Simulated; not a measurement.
H$_{2}$Al$_{2}$Cl$_{4}$O$_{2}$, triplet, at a GFN2-xTB geometry of the parent state (such geometries of metal compounds can be far from the true shape) (a higher spin typed on purpose: for a closed-shell molecule this is an excited state); the program with SVWN5/STO-3G.

Here is a job for the program.
Input:
```yaml
crystal:
  periodic: [false, false, false]
  atoms:
    - {symbol: Al, position_ang: [1.39554488, 0.13234819, -0.00591138]}
    - {symbol: Al, position_ang: [-1.39554488, -0.13234819, 0.00591138]}
    - {symbol: O, position_ang: [-0.11388515, 1.20008639, -0.01735302]}
    - {symbol: H, position_ang: [-0.20429387, 2.15278539, -0.03112887]}
    - {symbol: Cl, position_ang: [2.32316082, 0.24642157, 1.79528616]}
    - {symbol: Cl, position_ang: [2.31291134, 0.19324596, -1.81492406]}
    - {symbol: O, position_ang: [0.11388515, -1.20008639, 0.01735302]}
    - {symbol: H, position_ang: [0.20429387, -2.15278539, 0.03112887]}
    - {symbol: Cl, position_ang: [-2.31291134, -0.19324596, 1.81492406]}
    - {symbol: Cl, position_ang: [-2.32316082, -0.24642157, -1.79528616]}
basis:
  gaussian:
    orbitals: STO-3G
hamiltonian:
  xc: {name: SVWN5}
magnetization: {spin_polarized: false, initial_magnetization: 2}
```

It wrote (shortened):

```
Functional definition: SVWN5
759 factors; integrals over basis functions are off by at most 7.4e-5 eV
mean field evaluation 1: about -66396.4885 eV, gradient 3.6e1 eV
mean field evaluation 2: about -66396.4604 eV, gradient 3.6e1 eV
mean field evaluation 4: about -66402.4243 eV, gradient 1.1e1 eV
mean field evaluation 8: about -66402.0747 eV, gradient 9.4e0 eV
mean field evaluation 16: about -66403.1287 eV, gradient 3.0e-5 eV
mean field evaluation 32: about -66195.2979 eV, gradient 2.2e2 eV
mean field evaluation 64: about -66402.4921 eV, gradient 3.4e-5 eV
mean field evaluation 96: about -66402.9453 eV, gradient 4.1e-1 eV
mean field evaluation 128: about -66402.9142 eV, gradient 3.1e-3 eV
mean field evaluation 160: about -66400.8513 eV, gradient 9.4e0 eV
mean field evaluation 192: about -66402.2809 eV, gradient 4.8e-1 eV
mean field -66403.12870382 eV, -2440.2699702081 hartree, gradient 8.2e-7 eV, S^2 2.000000; 15 other end points of the search recorded, 0 dependent functions left out
reference -66403.12872873 eV, -2440.2699711235 hartree; 57, 55 occupied and 9, 11 virtual orbitals, 759 factors
Total energy: -66403.12872873 eV, -2440.2699711235 hartree
```
